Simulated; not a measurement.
Values are calculated unless marked as measured or tabulated.
The einsteinium ion Es71+, configuration [Ar] 3d10.

Code: a radial shooting solver on a logarithmic mesh with Libxc functionals. Model: scalar-relativistic Kohn-Sham, exchange-only LDA, spin-polarised, spherical densities, point nucleus.

Energy parts (hartree):
| part | energy |
|---|---|
| total | -28987.3296 |
| kinetic | 36303.5566 |
| electron-nucleus | -68959.4794 |
| Hartree | 3997.7505 |
| exchange | -329.1573 |

Orbitals (lengths in bohr, moments of r in powers of bohr; <r^-3> diverges for s and p1/2):
orbital  occ.  eigenvalue (hartree)  <r^-3>
1s          2             -5299.088       -
2s          2             -1161.719       -
2p          6             -970.6387   65810
3s          2             -421.3098       -
3p          6             -368.3337   17340
3d         10             -330.1232    1805

The highest occupied level is 3d at -8983.1 eV. For comparison, the ionisation energy in NIST's Atomic Spectra Database is 8960 eV (theoretical). In exact Kohn-Sham theory the highest level is minus the ionisation energy, but local and semilocal functionals leave it too shallow, through self-interaction and a potential that decays too fast; potentials with the right tail come closer.

Beside tabulated values, note that scalar-relativistic runs lack spin-orbit coupling.

Cost: the run behind this took 0.16 s on one thread (processor not recorded).
